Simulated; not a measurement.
Species: the scandium ion Sc3+. Configuration: [Ar]. Calculated with a radial shooting solver on a logarithmic mesh with Libxc functionals: non-relativistic Kohn-Sham, r2SCAN, spin-polarised, spherical densities, point nucleus; meta-GGA in the generalised Kohn-Sham scheme.

Local quantities along the radius. ELF = 1/(1 + alpha^2) is the electron localisation function; alpha = (tau - tau_W)/tau_unif compares the Pauli kinetic energy density with that of the uniform gas (summed over spins).

r (bohr)    ELF    alpha
0.00303   1.000  0.01323
0.003852  1.000  0.01385
0.004936  1.000  0.01473
0.006275  1.000  0.01589
0.007978  1.000  0.01750
0.01014   1.000  0.01979
0.01289   0.999  0.02315
0.01652   0.999  0.02850
0.021     0.999  0.03686
0.0267    0.997  0.05114
0.03394   0.994  0.07743
0.04315   0.983   0.1303
0.05485   0.943   0.2464
0.07029   0.782   0.5273
0.08936   0.458    1.088
0.1136    0.266    1.663
0.1444    0.336    1.405
0.1836    0.608   0.8029
0.2352    0.808   0.4882
0.2991    0.851   0.4185
0.3802    0.727   0.6125
0.4833    0.235    1.806
0.6144    0.125    2.646
0.7873    0.618   0.7858
1.001     0.875   0.3778
1.272     0.879   0.3706
1.617     0.769   0.5474
2.056     0.434    1.142
2.635     0.069    3.686
3.35      0.003    18.05
4.258     0.000    152.3

On this mesh the ELF has minima near r = 0.11, 0.54 bohr, which separate the shells, and maxima near 0.30 (0.85), 1.1 (0.89).

Cost: the calculation behind this needed 0.15 s of wall time on one thread of Arm Neoverse N1. The host was shared with other jobs, which can slow a run.
